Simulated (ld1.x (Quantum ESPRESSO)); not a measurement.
# Transferability test, TM potential for neptunium (Np)

ld1.x (Quantum ESPRESSO) 7.5 input, shortened:

```
&input
   title='Np', zed=93., rel=2, dft='PBE', iswitch=3,
   config='[Rn] 5f4 6d1 7s2 7p0', rel_dist='average'
 /
 &inputp
   pseudotype=2, tm=.true., lloc=-2, rcloc=2.85,
   nlcc=.true., new_core_ps=.true., rcore=1.25
 /
4
6S  1  0   2.00   0.00  2.45  2.45  0.0
6P  2  1   6.00   0.00  2.40  2.40  0.0
6D  3  2   1.00   0.00  3.90  3.90  0.0
5F  4  3   4.00   0.00  1.25  1.25  0.0
 &test
   configts(1)='5f4 6s2 6p6 6d1 7s2 7p0'
 /
```

Open shells are filled in proportion to 2j + 1 (rel_dist='average').

Occupied shells without a wave of their own: 7s. They enter only through the test configuration that unscreens the potential, and ld1.x also counts them in the model core charge.

Energies are relative to the spin-unpolarised reference configuration 5f4 6s2 6p6 6d1 7s2 7p0; without spin polarisation the order of configurations can differ from experiment. Not all tests gave a result: 1 of 7 tests not solved or not reliable. The frozen-core shift is the all-electron ΔE with the core orbitals held at their reference shape minus the fully relaxed ΔE.

```
  valence configuration  charge  ΔE all-electron (eV)  error AE − PS (meV)  frozen-core shift (meV)
5f4 6s2 6p6 6d0 7s0 7p0      +3                37.400                -1267                     +0.3
5f4 6s2 6p6 6d1 7s0 7p2       0                 6.611                 -441                     +0.1
5f4 6s2 6p5 6d1 7s2 7p0      +1                29.304                  -27                     +1.9
5f4 6s2 6p6 6d1 7s1 7p1       0                 3.211                 -171                     -0.1
```

Question: What are ΔE and the potential's error for 5f4 6s2 6p6 6d1 7s1 7p0?

Answer: ΔE = 6.826 eV all-electron; the error (AE − PS) is -235 meV.

Question: What are ΔE and the potential's error for 5f4 6s2 6p6 6d1 7s0 7p0?

Answer: ΔE = 19.082 eV all-electron; the error (AE − PS) is -809 meV.

An occupied level of the Bessel-basis test differs from the generator's by 0.05 Ry, so cutoffs and ghosts were not judged.

Cost: the run behind this took 5.1 s of wall time on one thread (processor not recorded).
